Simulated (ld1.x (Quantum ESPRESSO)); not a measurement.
## Logarithmic derivatives: Tb, ultrasoft

```json
{
  "Element": "terbium",
  "Generator": "ld1.x (Quantum ESPRESSO) 7.5",
  "Type": "ultrasoft",
  "Functional": "PBEsol",
  "Relativity": "scalar-relativistic",
  "Frozen core": "[Kr] 4d10",
  "Valence charge": "19",
  "Reference configuration": "4f9 5s2 5p6 5d0.5 6s1.5 6p0",
  "Partial waves": "5s (bound): rcut 1.90, rcutus 2.00 bohr; 6s (bound): rcut 1.90, rcutus 2.00 bohr; 5p (bound): rcut 2.10, rcutus 2.55 bohr; 6p (bound, empty): rcut 2.10, rcutus 2.55 bohr; 5d (bound): rcut 2.45, rcutus 3.15 bohr; 5d channel at 2.5 Ry: rcut 2.45, rcutus 3.15 bohr; 4f (bound): rcut 0.90, rcutus 1.15 bohr; 4f channel at 1.4 Ry: rcut 0.90, rcutus 1.15 bohr",
  "Local potential": "all-electron potential smoothed inside 1.35 bohr (lloc = -1)",
  "Core correction": "none",
  "Augmentation charge": "PSQ, radius 0.85 bohr"
}
```

The phase is arctan(r·u′/u) with u = r·R(r), unwrapped; energies in Ry, scanned from -5 to 5 Ry. A pole is an energy at which the radial function vanishes at the test radius. The pseudo phase is shifted by a multiple of π to meet the all-electron one at the reference energy, and phase errors are pseudo minus all-electron; the curves can meet again beyond the range given. Levels narrower than the energy grid can be missing from the lists of poles.

**Question.** For each channel, where are the poles, and over which energies does the pseudopotential scatter like the atom?

**Answer.**

| channel | radius (bohr) | reference energy (Ry) | poles, all-electron | poles, pseudo | unbroken range about the reference energy with phases within 0.05 rad | phase error 1 Ry above the reference energy (rad) |
| --- | --- | --- | --- | --- | --- | --- |
| s | 3.38 | -0.26 | -3.44, 1.33 | -3.44, 1.33 | below 3.3 | +0.000 |
| p | 3.38 | -0.08 | -1.74, 2.35 | -3.07, -1.74, 1.78 | -3.0 to 0.5 | -0.066 |
| d | 3.38 | -0.08 | 0.42, 4.25 | 0.42, 4.06 | below 4.7 | -0.004 |
| f | 3.38 | -0.19 | -0.17, 2.68 | -0.17, 2.68 | the whole range | +0.000 |

The ghost test of this file was not conclusive. Its overlap operator is not positive definite in a basis up to 400 Ry (lowest eigenvalue s -0.32, p -0.33), so the file is unfit for use: the generalised eigenproblem breaks down once the basis is large enough, and its test numbers describe a broken file.

Phases in the p channel:

```
E (Ry)  all-electron  pseudo
 -5.00         1.432   4.574
 -4.48         1.423   4.565
 -3.96         1.411   4.555
 -3.44         1.397   4.545
 -2.92         1.376   1.355
 -2.40         1.339   1.332
 -1.88         0.886   0.874
 -1.36        -1.780  -1.782
 -0.84        -1.869  -1.871
 -0.32        -2.015  -2.016
  0.20        -2.484  -2.490
  0.72        -3.946  -4.018
  1.24        -4.469  -4.533
  1.76        -4.624  -4.707
  2.28        -4.703  -4.860
  2.80        -4.761  -5.353
  3.32        -4.818  -7.390
  3.84        -4.895  -7.681
  4.36        -5.049  -7.767
  4.88        -5.682  -7.813
```

Timing: the calculation behind this needed 2.5 s on one thread (processor not recorded).
